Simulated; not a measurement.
A set of 12 reactions (redistribution), with CCSD(T)/CBS values in kJ/mol:

```
                                                                                       reaction      ΔE
                             `CS[SiH](O)S` + `O=[CH][AlH][F]` → `O=C[SiH](O)S` + `C[S][AlH][F]`   -52.2
                                 `O[SiH2]CS` + `C[CH2][Sn][Br]` → `CC[SiH2]CS` + `[OH][Sn][Br]`     4.9
                            `BB(C)C` + `[F][GeH2][O][SiH3]` → `[BH2][GeH2][F]` + `CB(C)O[SiH3]`   -87.3
                  `[SH][Ga]([SH])[SH]` + `C[O][Cd][OH]` → `C[O][Ga]([SH])[SH]` + `[OH][Cd][SH]`   -65.1
                                  `CBS` + `CO[CH2][AlH][SiH3]` → `COB(C)S` + `[CH3][AlH][SiH3]`  -231.6
                            `[PH2][SnH2][SH]` + `CCO[SiH2]Cl` → `CCO[SiH2]P` + `[SH][SnH2][Cl]`    36.4
                    `[CH3][AlH][O][SiH2][GaH2]` + `BCCl` → `ClC[SiH2][GaH2]` + `B[O][AlH][CH3]`   -46.0
                            `COB(Br)C(C)C` + `[NH2][Ge][SH]` → `COB(S)Br` + `C[CH](C)[Ge][NH2]`    55.7
                                  `[NH2][SnH2][SiH2]O` + `NCBCl` → `O[SiH2][SnH2][Cl]` + `NBCN`  -129.3
`N=C([SeH])[SiH2]Cl` + `[NH2][Ti]([OH])([F])[F]` → `[OH][Ti]([F])([F])[SeH]` + `N=C(N)[SiH2]Cl`   -40.9
         `[SiH3][O][In]([Cl])[Cl]` + `CO[SiH](C)S` → `[SiH3][O][In]([SH])[Cl]` + `CO[SiH](C)Cl`   -28.9
                    `[CH3][AlH][Se]C` + `[SiH3]O[AsH2]` → `C[Se][AsH2]` + `[CH3][AlH][O][SiH3]`  -106.3
```

Program: an electronic-structure code. Geometries: PBE0-D4/def2-TZVP. ΔE: electronic, gas phase. CBS: MP2 limit from def2 TZ/QZ plus the TZ coupled-cluster correction, frozen cores. This one scheme is used for every species. Functionals use def2-TZVPP. B3LYP here is the variant with VWN-RPA as its local correlation; programs differ in this. Elements past krypton have def2 core potentials. For As, Br, Cd, Ga, Ge, In, Se, Sn, Ti outer-core shells are correlated without core-valence functions, which leaves a few kJ/mol of doubt a bond. Scalar relativity is left out up to krypton. Each species was taken in one conformer, which may not be the lowest. Close contacts that the SMILES don't draw, and that count in the energies: Ga···Cl 2.76 Å in `ClC[SiH2][GaH2]`.

(1) Give the mean, mean absolute and largest difference (level minus CCSD(T)/CBS, kJ/mol) for: PBE-D4, r2SCAN-D4, ωB97X-V, ωB97M-V, B2PLYP, PBE, r2SCAN, PBE0, B3LYP, SCS-MP2/def2-TZVPP, HF/def2-QZVPP, SCS-MP2/def2-QZVPP, MP2/CBS(def2), CCSD/CBS(def2). (Estimate.)

The largest T1 diagnostic in the set is 0.024, for `[NH2][Ti]([OH])([F])[F]` (customary mark 0.02).

CCSD(T)/CBS is a level of theory with its own doubt, and the functionals carry their triple-zeta basis error, so these figures describe this set and don't rank the functionals.

## Answers

(1) Computed: 
```csv
level,mean,mean absolute,largest
PBE-D4,0.2,6.6,13.2
r2SCAN-D4,-1.4,4.3,-14.8
ωB97X-V,0.4,3.9,-8.6
ωB97M-V,-0.3,2.1,-7.3
B2PLYP,-0.6,3.2,-12.2
PBE,-0.1,6.4,-14.7
r2SCAN,-1.5,4.3,-15.3
PBE0,-0.9,3.9,-17.0
B3LYP,-0.5,5.3,-11.9
SCS-MP2/def2-TZVPP,1.4,2.3,5.6
HF/def2-QZVPP,0.4,11.4,31.0
SCS-MP2/def2-QZVPP,0.8,2.0,5.9
MP2/CBS(def2),-1.0,3.0,-7.5
CCSD/CBS(def2),0.3,2.1,6.4
```

Wall-clock times of runs on species here (4 to 17 atoms): PBE-D4/def2-TZVPP single point (48 runs), 0.6 to 9 s each on 2 to 8 threads, plus one NVIDIA H100 GPU for 4 of the runs; r2SCAN-D4/def2-TZVPP single point (48 runs), 1.1 to 12 s each on 2 to 8 threads, plus one NVIDIA H100 GPU for 4 of the runs; wB97X-V/def2-TZVPP single point (48 runs), 1.5 to 26 s each on 2 to 8 threads, plus one NVIDIA H100 GPU for 4 of the runs; wB97M-V/def2-TZVPP single point (48 runs), 2 to 23 s each on 2 to 8 threads, plus one NVIDIA H100 GPU for 4 of the runs; PBE0-D4/def2-TZVP relaxation (48 runs), 9 s to 5 min each on 2 to 8 threads, plus one NVIDIA H100 GPU for 7 of the runs; PBE0-D4/def2-TZVP vibrational analysis (34 runs), 15 s to 5.7 min each on 2 to 8 threads, plus one NVIDIA H100 GPU for one of the runs. They ran on various AMD EPYC, Arm Neoverse and Intel Xeon processors (where recorded). Some hosts and some GPUs were shared, and the program was a development build.
